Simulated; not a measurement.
Gas-phase electronic energies from the program, PBE0-D4/def2-TZVP geometries. CCSD(T)/CBS is the MP2 limit (def2-TZVPP, def2-QZVPP) plus CCSD(T) − MP2 in def2-TZVPP, frozen cores. This one scheme is used for every species. DFT in def2-TZVPP. B3LYP here is the variant with VWN-RPA as its local correlation; programs differ in this. Each species was taken in one conformer, which may not be the lowest.

Consider the ligand exchange at the Si–S bond: `C[Si](C)(N)S` + NH₃ → `C[Si](C)(N)N` + H₂S.

| level | ΔE (kJ/mol) |
| --- | --- |
| r2SCAN-D4 | 13.0 |
| ωB97X-V | 9.2 |
| B3LYP | 6.0 |
| MP2/def2-TZVPP | 11.6 |
| HF/def2-QZVPP | -1.1 |
| MP2/def2-QZVPP | 12.7 |
| HF/CBS(def2) | -1.2 |
| CCSD/CBS(def2) | 7.5 |

(1) What does CCSD(T)/CBS give? (Best estimate.)

Largest T1 diagnostic among the species: 0.010.

## Answers

(1) The calculation gave: +10.1 kJ/mol. The listed levels differ from it by 2.9, -0.9, -4.1, 1.5, -11.2, 2.6, -11.3, -2.6 kJ/mol.

The D4 term adds +3.7 kJ/mol with B3LYP and +2.0 kJ/mol with PBE0; it sums over pairs of atoms, weighted by their polarisabilities, and B3LYP, whose exchange is more repulsive, gets the larger term. In def2-TZVPP, CCSD(T) changes the Hartree–Fock value by +7.8 kJ/mol (the triples alone add +2.6 kJ/mol) and MP2 changes it by +11.7 kJ/mol.

CCSD(T)/CBS has its own doubt, a few kJ/mol and more with outer-core shells, so smaller differences from it don't rank the levels.

Wall times of runs on species here (3 to 15 atoms): PBE0-D4/def2-TZVPP single point (4 runs), 0.25 to 4.9 s each; wB97X-V/def2-TZVPP single point (4 runs), 0.45 to 12 s each; PBE0-D4/def2-TZVP relaxation (4 runs), 0.6 s to 2.1 min each; CCSD(T)/def2-TZVPP single point (4 runs), 0.3 s to 15 min each. They ran on 2 to 4 threads of various AMD EPYC, Arm Neoverse and Intel Xeon processors (where recorded). Some hosts were shared, and the program was a development build.
